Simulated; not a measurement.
The structure below was handed to an optimiser as a first guess. Tetrasilane (intended: SMILES [SiH3][SiH2][SiH2][SiH3]), every atom displaced at random, sigma 0.10 A.

```xyz
14

Si     2.0376    -0.6446     0.8211
Si     1.0748     1.2186     0.1941
Si    -0.7152     0.7321    -1.1395
Si    -2.3824    -0.3879    -0.0753
H      3.1620    -0.7572     1.6277
H      1.0538    -1.8084     1.5715
H      2.5741    -1.7230    -0.1576
H      2.0222     1.9924    -0.2276
H      0.6692     1.6641     1.5141
H     -0.2381     0.1130    -2.4613
H     -1.2548     2.0749    -1.6755
H     -2.6823     0.3127     1.0470
H     -3.3324    -0.6937    -1.1248
H     -1.9884    -2.0930     0.0861
```
Charge 0, spin multiplicity 1.

Method: PBE0/def2-TZVP, restricted as run.

After 9 energy evaluations the energy has fallen by 58.1 kcal/mol and the intended bonds are there. Against the start: Newly counted as bonds: Si4–H14 (1.76 → 1.49 Å). The end point (C2): minimum.

Final geometry:
```xyz
14

Si     2.0886    -0.9212     0.8838
Si     1.1007     1.1114     0.2718
Si    -0.6997     0.7840    -1.1913
Si    -2.3883    -0.4970    -0.1964
H      3.2420    -0.6950     1.7959
H      1.0944    -1.7828     1.5787
H      2.5718    -1.6387    -0.3267
H      2.1235     1.9835    -0.3731
H      0.6115     1.8067     1.4963
H     -0.2124     0.0870    -2.4156
H     -1.2589     2.1023    -1.6059
H     -2.8721     0.1701     1.0424
H     -3.5380    -0.6690    -1.1248
H     -1.8632    -1.8413     0.1650
```

Bonds are judged by distance (1.2 times the sum of covalent radii, 1.32 for bridging hydrogen, 1.5 where pieces are held stiffly; atoms across a flat four-ring of two O, N, S or halogen bridges, and doubly bridged s-block atoms, are not joined).
